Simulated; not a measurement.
Molecule: MnO, net charge 0, sextet state. The spin state was set by rule; other spins were not relaxed. 
Geometry from a B3LYP-D3(BJ)/def2-TZVP optimisation:
```
Mn
O 1 1.6311
```
Charge 0, spin multiplicity 6.

Property: vertical electron affinity (to the quintet state of charge -1; a negative value means that the extra electron is unbound and the number depends on the basis; each state is the SCF solution reached for its spin; the UHF <S^2> is 6.94 for the quintet (pure: 6.00) and 9.52 for the sextet (pure: 8.75); for the quintet the Hartree-Fock reference is unstable and T1 is 0.102; for the sextet T1 is 0.098), in eV. Valence correlation only, unless marked. UHF or UKS for open shells. No spin-orbit coupling. The frozen core is the preceding noble-gas configuration, with the filled d and f shells of earlier blocks. No relativistic terms. Anions need diffuse functions: def2-D sets add few. 

```
level               program  vertical electron affinity (eV)
------------------  -------  -------------------------------
SVWN5/def2-TZVPD    unnamed                             1.32
PBE/def2-TZVPD      unnamed                             1.09
PBE0/def2-TZVPD     unnamed                             1.09
BHLYP/def2-TZVPD    unnamed                              [?]
wB97M-V/def2-TZVPD  unnamed                             1.39
wB97X-V/def2-TZVPD  unnamed                             1.25
wB97X/def2-TZVPD    unnamed                              [?]
CCSD/def2-SVPD      unnamed                             1.00
```

Task: Fill in the missing entries.

Result: 
- BHLYP/def2-TZVPD, vertical electron affinity (eV): 1.20
- wB97X/def2-TZVPD, vertical electron affinity (eV): 1.59
